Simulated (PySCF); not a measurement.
Shifts of the heteroatoms

Mapped SMILES: `[CH3:1][C:2]#[C:3][CH2:4][C:5](=[O:6])[O:7][SiH3:8]`. Hydrogens are named by the atom that carries them.

- NMR shieldings at PBE0/pcSseg-1/GIAO
- coordinates at the GFN2-xTB level
- run in PySCF 2.14
- a single conformation, rapidly exchanging positions averaged, gas phase, non-relativistic Hamiltonian

Q: Predict the ²⁹Si NMR data.

A: 
```tsv
atoms	environment	σ (ppm)	δ (ppm)
Si8	silicon bonded to O, 3 H	388.0	-39.0
```

Shieldings were converted by a linear fit to measured shifts: ²⁹Si (scatter 8.9 ppm rms, 25.8 ppm with the 6 outliers that the fit left out vs TMS, solution or neat liquid). Occasional misses reach two or three times the rms, and more in compound classes unlike the fitted ones.

On a 300 MHz spectrometer ²⁹Si resonates near 59.6 MHz, so 1 ppm is 59.6 Hz.

Q: What are the ¹⁷O shifts?

A: 
```json
{"atoms": "O6", "environment": "carbonyl oxygen", "σ (ppm)": "-122.4", "δ (ppm)": "378.2"}
{"atoms": "O7", "environment": "oxygen bonded to C, Si", "σ (ppm)": "149.0", "δ (ppm)": "131.0"}
```

Shieldings were converted by a linear fit to measured shifts: ¹⁷O (scatter 10.7 ppm rms, 12.2 ppm with the 3 outliers that the fit left out vs liquid water, solution or neat liquid). Occasional misses reach two or three times the rms, and more in compound classes unlike the fitted ones.

On a 500 MHz spectrometer ¹⁷O resonates near 67.8 MHz, so 1 ppm is 67.8 Hz.

Run time: the PBE0/pcSseg-1 NMR shielding run behind this (16 atoms in its input) took 75 s on one thread of Intel Xeon at 2.5 GHz, with a peak memory of 0.82 GiB. The host was shared with other jobs, which can slow a run.
